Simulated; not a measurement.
Nudged elastic band run: CH₅BCl₂S

input.yaml

```yaml
crystal:
  periodic: [false, false, false]
  atoms:
    - { symbol: B, position_ang: [0.052429, -0.317298, 0.023918] }
    - { symbol: Cl, position_ang: [0.080037, -0.795656, 1.723439] }
    - { symbol: C, position_ang: [1.36934, -0.076903, -0.767841] }
    - { symbol: H, position_ang: [1.723472, -1.061111, -1.127066] }
    - { symbol: H, position_ang: [1.217471, 0.558852, -1.650518] }
    - { symbol: H, position_ang: [2.163842, 0.34428, -0.136912] }
    - { symbol: Cl, position_ang: [-1.511786, -0.378018, -0.7916] }
    - { symbol: S, position_ang: [-0.263916, 2.775041, 0.746942] }
    - { symbol: H, position_ang: [-1.545373, 2.501749, 0.426106] }
    - { symbol: H, position_ang: [-0.409717, 2.268364, 1.988631] }
basis:
  gaussian: { orbitals: def2-SVP }
hamiltonian:
  xc: pbe0
  dispersion: d4
neb:
  order_check: false
  images: 9
  f_tol: 0.05
  max_iterations: 60
  final_atoms:
    - { symbol: B, position_ang: [-0.10469305, 0.79018127, -0.59419223] }
    - { symbol: Cl, position_ang: [0.13102543, -0.47247696, 2.77250843] }
    - { symbol: C, position_ang: [1.29949492, 0.1574404, -0.82891467] }
    - { symbol: H, position_ang: [1.39026662, -0.71095908, -0.15086703] }
    - { symbol: H, position_ang: [1.39872008, -0.22872419, -1.85510037] }
    - { symbol: H, position_ang: [2.13346292, 0.83931569, -0.61154015] }
    - { symbol: Cl, position_ang: [-1.56468403, 0.0126994, -1.19860853] }
    - { symbol: S, position_ang: [-0.23761866, 2.32769986, 0.35058072] }
    - { symbol: H, position_ang: [-1.58539193, 2.42670691, 0.36488974] }
    - { symbol: H, position_ang: [0.01521669, 0.67741669, 2.18634309] }
  initial_path:
    images:
      - { positions_ang: [[0.052429, -0.317298, 0.023918], [0.080037, -0.795656, 1.723439], [1.36934, -0.076903, -0.767841], [1.723472, -1.061111, -1.127066], [1.217471, 0.558852, -1.650518], [2.163842, 0.34428, -0.136912], [-1.511786, -0.378018, -0.7916], [-0.263916, 2.775041, 0.746942], [-1.545373, 2.501749, 0.426106], [-0.409717, 2.268364, 1.988631]] }
      - { positions_ang: [[0.04202865, -0.2539672, 0.02038314], [0.06450319, -0.63210621, 1.82197638], [1.37253675, -0.06307823, -0.77326115], [1.72189973, -1.05997159, -1.0925852], [1.22348866, 0.54508764, -1.67589334], [2.16207612, 0.38282184, -0.15140782], [-1.53166646, -0.3047115, -0.8177358], [-0.2660355, 2.63327976, 0.73272487], [-1.55154071, 2.49848563, 0.41609894], [-0.36149143, 2.07345987, 1.95479897]] }
      - { positions_ang: [[0.0316283, -0.19063641, 0.01684829], [0.04896938, -0.46855643, 1.92051376], [1.3757335, -0.04925346, -0.77868129], [1.72032746, -1.05883217, -1.0581044], [1.22950632, 0.53132328, -1.70126868], [2.16031024, 0.42136368, -0.16590364], [-1.55154692, -0.23140501, -0.8438716], [-0.268155, 2.49151852, 0.71850775], [-1.55770841, 2.49522226, 0.40609187], [-0.31326586, 1.87855573, 1.92096694]] }
      - { positions_ang: [[0.02122794, -0.12730561, 0.01331343], [0.03343557, -0.30500664, 2.01905114], [1.37893025, -0.03542869, -0.78410144], [1.71875519, -1.05769276, -1.0236236], [1.23552398, 0.51755891, -1.72664402], [2.15854436, 0.45990552, -0.18039947], [-1.57142738, -0.15809851, -0.8700074], [-0.2702745, 2.34975728, 0.70429062], [-1.56387612, 2.4919589, 0.39608481], [-0.26504029, 1.6836516, 1.88713491]] }
      - { positions_ang: [[0.01082759, -0.06397481, 0.00977858], [0.01790176, -0.14145685, 2.11758852], [1.38212699, -0.02160392, -0.78952158], [1.71718292, -1.05655335, -0.9891428], [1.24154165, 0.50379455, -1.75201936], [2.15677847, 0.49844736, -0.19489529], [-1.59130784, -0.08479202, -0.8961432], [-0.272394, 2.20799605, 0.6900735], [-1.57004383, 2.48869553, 0.38607775], [-0.21681473, 1.48874747, 1.85330288]] }
      - { positions_ang: [[0.00042724, -0.00064402, 0.00624372], [0.00236795, 0.02209293, 2.21612591], [1.38532374, -0.00777915, -0.79494173], [1.71561065, -1.05541393, -0.954662], [1.24755931, 0.49003019, -1.7773947], [2.15501259, 0.5369892, -0.20939111], [-1.6111883, -0.01148552, -0.922279], [-0.27451349, 2.06623481, 0.67585637], [-1.57621153, 2.48543216, 0.37607069], [-0.16858916, 1.29384334, 1.81947085]] }
      - { positions_ang: [[-0.02059682, 0.15752104, -0.11384347], [0.02809945, -0.07682104, 2.32740241], [1.36815798, 0.02526476, -0.80173632], [1.65054185, -0.98652296, -0.79390301], [1.27779146, 0.34627931, -1.79293583], [2.15070266, 0.59745449, -0.28982092], [-1.60188745, -0.00664854, -0.9775449], [-0.26713453, 2.11852782, 0.61080124], [-1.57804761, 2.47368711, 0.3738345], [-0.13182799, 1.17055801, 1.8928453]] }
      - { positions_ang: [[-0.04162087, 0.3156861, -0.23393066], [0.05383095, -0.17573502, 2.43867892], [1.35099221, 0.05830867, -0.80853091], [1.58547304, -0.91763199, -0.63314401], [1.30802362, 0.20252844, -1.80847696], [2.14639272, 0.65791979, -0.37025073], [-1.59258659, -0.00181155, -1.03281081], [-0.25975556, 2.17082083, 0.54574611], [-1.57988369, 2.46194206, 0.37159831], [-0.09506682, 1.04727268, 1.96621974]] }
      - { positions_ang: [[-0.06264493, 0.47385116, -0.35401785], [0.07956244, -0.274649, 2.54995542], [1.33382645, 0.09135258, -0.8153255], [1.52040423, -0.84874102, -0.47238502], [1.33825577, 0.05877756, -1.8240181], [2.14208279, 0.71838509, -0.45068053], [-1.58328574, 0.00302543, -1.08807672], [-0.25237659, 2.22311384, 0.48069098], [-1.58171977, 2.45019701, 0.36936212], [-0.05830565, 0.92398735, 2.03959419]] }
      - { positions_ang: [[-0.08366899, 0.63201622, -0.47410504], [0.10529394, -0.37356298, 2.66123193], [1.31666068, 0.12439649, -0.82212009], [1.45533543, -0.77985005, -0.31162602], [1.36848793, -0.08497331, -1.83955923], [2.13777285, 0.77885039, -0.53111034], [-1.57398488, 0.00786242, -1.14334262], [-0.24499763, 2.27540685, 0.41563585], [-1.58355585, 2.43845196, 0.36712593], [-0.02154448, 0.80070202, 2.11296864]] }
      - { positions_ang: [[-0.10469305, 0.79018127, -0.59419223], [0.13102543, -0.47247696, 2.77250843], [1.29949492, 0.1574404, -0.82891467], [1.39026662, -0.71095908, -0.15086703], [1.39872008, -0.22872419, -1.85510037], [2.13346292, 0.83931569, -0.61154015], [-1.56468403, 0.0126994, -1.19860853], [-0.23761866, 2.32769986, 0.35058072], [-1.58539193, 2.42670691, 0.36488974], [0.01521669, 0.67741669, 2.18634309]] }
```

Command:

```bash
$ dft run input.yaml --threads 2 --pin off --max-ram 3072MiB --backend cpu --events-out ev --progress --plain --runs-dir out
```

Output, in part (warnings, iteration lines, the closing report on the highest movable image, with atoms numbered from 0):

```
NEB end point (image 0): max|allowed force component| = 4.362e-3 eV/Å (the criterion of neb.relax_end_points is 1.000e-2)
NEB end point (image 10): max|allowed force component| = 2.850e-2 eV/Å (the criterion of neb.relax_end_points is 1.000e-2)
NEB iter   1: max|band force component| = 7.336e0 eV/Å  barrier→ = 3.4058 eV  barrier← = 3.3283 eV  Δτ_max = 0.1989 Å  (288 SCF iters)
NEB iter   2: max|band force component| = 3.399e0 eV/Å  barrier→ = 1.6207 eV  barrier← = 1.5432 eV  Δτ_max = 0.2000 Å  (277 SCF iters)
NEB iter   3: max|band force component| = 1.119e0 eV/Å  barrier→ = 0.9255 eV  barrier← = 0.8480 eV  Δτ_max = 0.1977 Å  (259 SCF iters)
NEB iter   4: max|band force component| = 1.214e0 eV/Å  barrier→ = 0.8714 eV  barrier← = 0.7939 eV  Δτ_max = 0.1003 Å  (260 SCF iters)
NEB iter   5: max|band force component| = 9.902e-1 eV/Å  barrier→ = 0.7786 eV  barrier← = 0.7011 eV  Δτ_max = 0.1009 Å  (257 SCF iters)
NEB iter   6: max|band force component| = 6.607e-1 eV/Å  barrier→ = 0.7469 eV  barrier← = 0.6694 eV  Δτ_max = 0.0976 Å  (257 SCF iters)
NEB iter   7: max|band force component| = 6.766e-1 eV/Å  barrier→ = 0.6714 eV  barrier← = 0.5939 eV  CI = image 4  Δτ_max = 0.1021 Å  (256 SCF iters)
NEB iter   8: max|band force component| = 4.132e-1 eV/Å  barrier→ = 0.7614 eV  barrier← = 0.6839 eV  CI = image 4  Δτ_max = 0.0711 Å  (253 SCF iters)
NEB iter   9: max|band force component| = 2.942e-1 eV/Å  barrier→ = 0.7602 eV  barrier← = 0.6827 eV  CI = image 4  Δτ_max = 0.0624 Å  (257 SCF iters)
NEB iter  10: max|band force component| = 1.253e-1 eV/Å  barrier→ = 0.7529 eV  barrier← = 0.6754 eV  CI = image 4  Δτ_max = 0.0512 Å  (255 SCF iters)
NEB iter  11: max|band force component| = 1.609e-1 eV/Å  barrier→ = 0.7496 eV  barrier← = 0.6720 eV  CI = image 4  Δτ_max = 0.0256 Å  (249 SCF iters)
NEB iter  12: max|band force component| = 8.044e-2 eV/Å  barrier→ = 0.7491 eV  barrier← = 0.6715 eV  CI = image 4  Δτ_max = 0.0158 Å  (233 SCF iters)
NEB iter  13: max|band force component| = 3.606e-2 eV/Å  barrier→ = 0.7489 eV  barrier← = 0.6714 eV  CI = image 4  Δτ_max = 0.0000 Å  (466 SCF iters)
Total energy: -37650.85311533 eV, -1383.6433313235 hartree
Atom 0 at    -0.069488     0.415113    -0.097546 Å, force    -0.002202     0.001051     0.015766 eV/Å
Atom 1 at     0.008261    -0.248967     1.975296 Å, force     0.003242    -0.002289    -0.005238 eV/Å
Atom 2 at     1.332449     0.070320    -0.710790 Å, force    -0.007281     0.003182    -0.018548 eV/Å
Atom 3 at     1.466935    -1.019233    -0.784340 Å, force     0.003610    -0.005332     0.002140 eV/Å
Atom 4 at     1.385350     0.484072    -1.732192 Å, force     0.005026    -0.004832     0.006336 eV/Å
Atom 5 at     2.171736     0.483688    -0.132027 Å, force     0.003574     0.000176     0.001343 eV/Å
Atom 6 at    -1.562502    -0.249840    -0.813563 Å, force    -0.000312     0.001801    -0.000633 eV/Å
Atom 7 at    -0.220623     2.299079     0.443350 Å, force     0.003869     0.005604     0.005262 eV/Å
Atom 8 at    -1.567516     2.331279     0.550392 Å, force    -0.005921    -0.001987    -0.001993 eV/Å
Atom 9 at    -0.068802     1.253789     1.736520 Å, force    -0.003604     0.002626    -0.004434 eV/Å
Dipole moment:     0.039082     0.326191     0.052056 e Å
```

The run converged. A vibrational analysis at the climbing image gives one clearly imaginary mode, 691i cm⁻¹: a first-order saddle point. The orbitals stay closed-shell, which can raise the energy where a bond breaks towards radicals; this wasn't checked here.

Final band (atoms are numbered from 1 in the order of the input):

```csv
image,path coordinate (Å),energy (eV),B1–Cl2 (Å),S8–H10 (Å),B1–S8 (Å)
0,0.00,0.00,1.77,1.35,3.19
1,0.52,0.01,1.78,1.35,2.85
2,1.04,0.06,1.82,1.35,2.29
3,1.55,0.30,1.90,1.38,2.14
4,2.07,0.75,2.18,1.67,1.97
5,2.47,0.47,2.57,1.99,1.87
6,2.86,0.19,2.98,2.23,1.83
7,3.26,0.10,3.34,2.40,1.81
8,3.65,0.09,3.52,2.46,1.81
9,4.05,0.08,3.58,2.47,1.81
10,4.44,0.08,3.60,2.48,1.81
```

Time of the run: 6 min on 2 threads of Arm Neoverse V1, on a shared host, peak memory 0.28 GiB.
